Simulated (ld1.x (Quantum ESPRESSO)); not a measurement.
# Mg (Z = 12): excitation energies, all-electron against PAW

```
Element                 : Mg
Generator               : ld1.x (Quantum ESPRESSO) 7.5
Type                    : PAW
Functional              : LDA (PZ)
Relativity              : scalar-relativistic
Frozen core             : [He]
Valence charge          : 10
Reference configuration : 2s2 2p6 3s2 3p0
Partial waves           : 2s (bound): rcut 1.05, rcutus 1.45 bohr; 3s (bound): rcut 1.05, rcutus 1.45 bohr; 2p (bound): rcut 1.05, rcutus 1.15 bohr; 3p (bound, empty): rcut 1.05, rcutus 1.15 bohr; 3d channel at -0.2 Ry: rcut 1.30, rcutus 1.40 bohr; 3d channel at 1.3 Ry: rcut 1.30, rcutus 1.40 bohr
Local potential         : all-electron potential smoothed inside 0.85 bohr (lloc = -1)
Core correction         : Bessel-smoothed model core inside 0.55 bohr
Augmentation charge     : PSQ, inside the norm-conserving radii
```

Energies are relative to the spin-unpolarised reference configuration 2s2 2p6 3s2 3p0; without spin polarisation the order of configurations can differ from experiment. Spin-polarised rows fill each open shell by Hund’s rule, majority spin first. Not all tests gave a result: 1 of 9 tests not solved or not reliable. Left out of the table: 2s1 2p6 3s2 3p0 (solver errors, printed error +12.4 eV).

Its overlap operator is not positive definite in a basis up to 400 Ry (lowest eigenvalue s -0.31), so the file is unfit for use: the generalised eigenproblem breaks down once the basis is large enough, and its test numbers describe a broken file.

```tsv
valence configuration	charge	ΔE all-electron (eV)	error AE − PS (meV)
2s2 2p6 3s1 3p0	+1	8.074	+0.1
2s2 2p6 3s0 3p0	+2	23.122	0.0
2s2 2p6 3s1.5 3p0	+0.5	3.192	0.0
2s2 2p5 3s2 3p0	+1	58.645	+119
2s2 2p6 3s0 3p2	0	7.269	-0.2
2s2 2p6 3s0 3p1	+1	12.465	-0.1
2s2 2p6 3s1 3p0 (spin-polarised)	+1	7.753	0.0
2s2 2p6 3s1.5 3p0 (spin-polarised)	+0.5	3.135	0.0
```

The ghost test of this file was not conclusive.

Cost: the run behind this took 1.9 s (wall time) on one thread (processor not recorded).
